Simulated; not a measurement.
All-electron atom: Hs0.5+ in [Hg] 5f14 6p(1/2: 2, 3/2: 3.5) 6d6 7s2 (fractional occupations, a model configuration). Calculated with a radial shooting solver on a logarithmic mesh with Libxc functionals: Dirac Kohn-Sham, PBEsol, spin-unpolarised, spherical densities, finite nucleus; open shells fill j = l - 1/2 first; Fermi nuclear charge, rms radius 5.97 fm (estimated from 0.836 A^(1/3) + 0.57 fm).

Unscreened Slater integrals over Kohn-Sham orbitals (eV). Large and small components are both included.

integral,value
"F0(6d5/2,6d5/2)",11.886
"F2(6d5/2,6d5/2)",6.1810
"F4(6d5/2,6d5/2)",4.0777
"F0(6d5/2,6d3/2)",12.343
"F2(6d5/2,6d3/2)",6.4118
"G2(6d5/2,6d3/2)",6.3799
"G4(6d5/2,6d3/2)",4.2198
"F0(6d5/2,7s1/2)",10.120
"G2(6d5/2,7s1/2)",3.9534
"F0(6d5/2,5f7/2)",15.165
"F2(6d5/2,5f7/2)",4.2114
"F4(6d5/2,5f7/2)",2.0493
"G1(6d5/2,5f7/2)",1.5258
"G3(6d5/2,5f7/2)",1.3137
"G5(6d5/2,5f7/2)",1.0416
"F0(6d3/2,6d3/2)",12.860
"F2(6d3/2,6d3/2)",6.7283
"F0(6d3/2,7s1/2)",10.362
"G2(6d3/2,7s1/2)",3.5769
"F0(6d3/2,5f7/2)",16.226
"F2(6d3/2,5f7/2)",4.8743
"G3(6d3/2,5f7/2)",1.6570
"G5(6d3/2,5f7/2)",1.3017
"F0(7s1/2,7s1/2)",9.1595
"F0(7s1/2,5f7/2)",11.704
"G3(7s1/2,5f7/2)",0.50284
"F0(5f7/2,5f7/2)",30.262
"F2(5f7/2,5f7/2)",15.311
"F4(5f7/2,5f7/2)",10.150
"F6(5f7/2,5f7/2)",7.5181

Run time: the calculation behind this needed 0.2 s (wall time) on one thread of Arm Neoverse V2. The host was shared, so the time is rough.
